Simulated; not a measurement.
Isolated molecules relaxed with PBE0-D4/def2-TZVP; ΔE leaves out vibrations. CCSD(T)/CBS is the MP2 limit (def2-TZVPP, def2-QZVPP) plus CCSD(T) − MP2 in def2-TZVPP, frozen cores. Functionals use def2-TZVPP. B3LYP here is the variant with VWN-RPA as its local correlation; programs differ in this. HSE06 is defined as in plane-wave codes. Each species was taken in one conformer, which may not be the lowest.

`CC([SiH3])BF` → `BC[SiH2]CF`  (isomerisation)

| level | ΔE (eV) | difference from CCSD(T)/CBS |
| --- | --- | --- |
| PBE | 2.04 | -0.10 |
| B3LYP | 2.05 | -0.09 |
| HSE06 | 2.08 | -0.06 |
| CCSD/def2-SVP | 2.37 | 0.23 |
| CCSD(T)/def2-SVP | 2.38 | 0.24 |
| MP2/def2-TZVPP | 2.24 | 0.10 |
| CCSD(T)/def2-TZVPP | 2.17 | 0.03 |
| SCS-MP2/def2-QZVPP | 2.17 | 0.03 |
| HF/CBS(def2) | 2.10 | -0.04 |
| MP2/CBS(def2) | 2.22 | 0.08 |
| CCSD(T)/CBS | 2.14 | 0 |

Largest T1 diagnostic among the species: 0.012.

At CCSD(T), def2-SVP lies +0.24 eV from the extrapolated value and def2-TZVPP +0.02 eV. Leaving LDA and LC-ωPBE aside and taking each functional with its dispersion term where it has one, the values, not all of them listed here, spread over 0.14 eV, from BLYP-D4 to PBE-QIDH. LDA lies +0.13 eV from PBE without D4. From r2SCAN to r2SCAN0 (25 % exact exchange), in def2-TZVPP and without D4, ΔE moves by +0.04 eV.

CCSD(T)/CBS has its own doubt, a few kJ/mol and more with outer-core shells, so smaller differences from it don't rank the levels.

Wall times of runs on species here (13 atoms): BLYP-D4/def2-TZVPP single point (2 runs), 2.2 s each; PBE0-D4/def2-TZVPP single point (2 runs), 3 to 3.2 s each; PBE0-D4/def2-TZVP relaxation (2 runs), 30 to 43 s each; PBE0-D4/def2-TZVP vibrational analysis (2 runs), 2.5 min each. They ran on 4 threads of Arm Neoverse V2 or Intel Xeon 6975P-C. The hosts were shared, and the program was a development build.
